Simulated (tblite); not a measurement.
Species: C₅H₁₂O₂Si.
SMILES with atom numbers: `[CH3:1][C@@:2]1([O:3][SiH3:4])[CH2:5][CH2:6][C@@H:7]1[OH:8]` (hydrogens: H9, H10, H11 on C1; H12, H13, H14 on Si4; H15, H16 on C5; H17, H18 on C6; H19 on C7; H20 on O8)

Geometry (GFN2-xTB, Å), atoms numbered from 1 in this order:
```
atom  x, y, z in Å
C1    -0.018   -1.838    0.077
C2    -0.133   -0.324    0.092
O3     1.097    0.277    0.373
Si4    2.523    0.292   -0.391
C5    -0.857    0.320   -1.111
C6    -1.768    1.101   -0.154
C7    -1.212    0.288    1.040
O8    -0.732    0.996    2.133
H9     0.605   -2.151   -0.759
H10   -1.001   -2.290   -0.023
H11    0.437   -2.180    1.003
H12    3.250    1.158    0.526
H13    3.103   -1.047   -0.509
H14    2.411    0.858   -1.739
H15   -0.210    0.926   -1.741
H16   -1.381   -0.409   -1.724
H17   -2.837    1.003   -0.327
H18   -1.511    2.155   -0.077
H19   -1.919   -0.452    1.420
H20    0.145    1.328    1.889
```

All values are computed: GFN2-xTB (tblite) harmonic vibrations without scaling, gas phase. Errors from tens to a few hundred cm⁻¹ against measured bands are possible. Modes of hydrogen on silicon can be 10 to 20 % off. One conformer, not necessarily the lowest.

Harmonic wavenumbers (cm⁻¹): 31.0, 58.0, 129.5, 133.1, 198.4, 234.0, 270.3, 357.0, 362.9, 408.2, 447.6, 522.1, 604.8, 617.4, 666.6, 738.7, 752.3, 805.8, 809.0, 838.4, 861.9, 932.0, 949.2, 987.1, 1036.9, 1056.1, 1076.2, 1130.9, 1141.6, 1163.6, 1177.8, 1208.4, 1234.6, 1237.2, 1257.5, 1271.5, 1350.0, 1392.3, 1454.8, 1472.2, 1481.6, 1484.9, 2215.8, 2254.2, 2331.1, 2963.6, 3011.0, 3021.4, 3025.1, 3026.2, 3028.2, 3037.8, 3044.1, 3458.5.

A = 2506, B = 1231, C = 1141 MHz; mass 132.061 u (most abundant isotopes); point group C1, symmetry number 1.

Question: Zero-point energy?

Answer: ½Σν̃ = 34880 cm⁻¹ = 99.73 kcal/mol.

Question: Give the ideal-gas entropy at 350 K and 1 bar in the rigid-rotor, harmonic-oscillator model (classical rotation).

Answer: Translation 41.37, rotation 29.38, vibration 35.37: S = 106.1 cal/(mol K).

Question: And Cp and H(350 K) − H(0)?

Answer: Cp = 45.55 cal/(mol K), of which vibrations give 37.60 (their classical limit is 54 R = 107.3); H(350 K) − H(0) = 9.21 kcal/mol without the zero-point energy, 6.43 from vibrations.

Question: Blend soft modes into free rotors: weight 1/[1 + (100 cm⁻¹/ν̃)⁴] for the oscillator and the rest for a rotor with moment μB/(μ + B), μ = h/(8π²ν), B = 10⁻⁴⁴ kg m². What vibrational entropy results?

Answer: 32.09 cal/(mol K) in place of 35.37, which changes −T·S at 350 K by +1.15 kcal/mol.

Question: What must be added to the electronic energy to get the Gibbs energy at 350 K and 1 bar?

Answer: ZPE + [H(350 K) − H(0)] − T·S = 99.73 + 9.21 − 37.14 = 71.80 kcal/mol.

Question: How do the functions run with temperature in this model?

Answer: 
| T (K) | S (cal/(mol K)) | Cp (cal/(mol K)) | H − H(0) (kcal/mol) | G − H(0) (kcal/mol) | ln q(vib) |
| --- | --- | --- | --- | --- | --- |
| 50 | 59.3 | 13.1 | 0.52 | -2.44 | 0.79 |
| 100 | 70.0 | 18.4 | 1.31 | -5.69 | 2.05 |
| 298.15 | 99.3 | 39.7 | 7.00 | -22.61 | 7.19 |
| 373.15 | 109.1 | 48.0 | 10.29 | -30.42 | 9.17 |
| 500 | 124.9 | 60.1 | 17.18 | -45.28 | 12.54 |
| 750 | 152.7 | 76.6 | 34.42 | -80.07 | 19.07 |
| 1000 | 176.2 | 87.1 | 54.98 | -121.26 | 25.22 |

q(vib) and H(0) count from the zero-point level.

Question: Which modes carry the vibrational entropy at 350 K?

Answer: 31.0 cm⁻¹: 6.08; 58.0 cm⁻¹: 4.84; 129.5 cm⁻¹: 3.26; 133.1 cm⁻¹: 3.21; 198.4 cm⁻¹: 2.45; 234.0 cm⁻¹: 2.14 cal/(mol K); the other 48 give 13.39 together.

Hindered rotation and anharmonicity are outside this model. Other conformers, if any are populated, would add a mixing term that is left out. The structure is chiral; the term R ln 2 for an equal mix with its mirror image is left out.

Cost: the GFN2-xTB harmonic vibrations run behind this (20 atoms in its input) took 1.3 s of wall time on one thread of Arm Neoverse N1. The host was shared, so the time is rough.
